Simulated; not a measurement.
Reaction (ligand exchange at a B–Te bond): `OB(O)[Te][SiH3]` + `CCO` → `CCOB(O)O` + `[SiH3][TeH]`

Calculated with an electronic-structure code (gas phase, PBE0-D4/def2-TZVP geometries, no zero-point term in ΔE). CCSD(T)/CBS adds triple-zeta CCSD(T) − MP2 to the extrapolated MP2 energy (def2 sets, frozen cores). Functionals use def2-TZVPP. Elements past krypton have def2 core potentials. For Te outer-core shells are correlated without core-valence functions, which leaves a few kJ/mol of doubt a bond. Each species was taken in one conformer, which may not be the lowest.

```tsv
level	ΔE (kcal/mol)
PBE0-D4	-19.3
PBE0	-19.9
HF/def2-TZVPP	-28.2
HF/CBS(def2)	-28.4
```

(1) What does CCSD(T)/CBS give? (Best estimate.)

Largest T1 diagnostic among the species: 0.012.

## Answers

(1) The program gave: -20.3 kcal/mol. The listed levels differ from it by 1.0, 0.4, -7.9, -8.1 kcal/mol.

In def2-TZVPP, CCSD(T) changes the Hartree–Fock value by +6.9 kcal/mol (the triples alone add +1.4 kcal/mol) and MP2 changes it by +9.0 kcal/mol. The D4 term adds +1.3 kcal/mol with B3LYP and +0.6 kcal/mol with PBE0; it sums over pairs of atoms, weighted by their polarisabilities, and B3LYP, whose exchange is more repulsive, gets the larger term.

B3LYP here is the variant with VWN-RPA as its local correlation; programs differ in this.

CCSD(T)/CBS has its own doubt, a few kJ/mol and more with outer-core shells, so smaller differences from it don't rank the levels.

Wall times of runs on species here (6 to 13 atoms): PBE0-D4/def2-TZVPP single point (4 runs), 1.9 to 3 s each on 2 to 4 threads, plus one NVIDIA H100 GPU for one of the runs; PBE0-D4/def2-TZVP vibrational analysis (3 runs), 53 s to 2.5 min each on 2 to 4 threads. They ran on AMD EPYC 7B13 or AMD EPYC 7R13 (where recorded). Some hosts and some GPUs were shared, and the program was a development build.
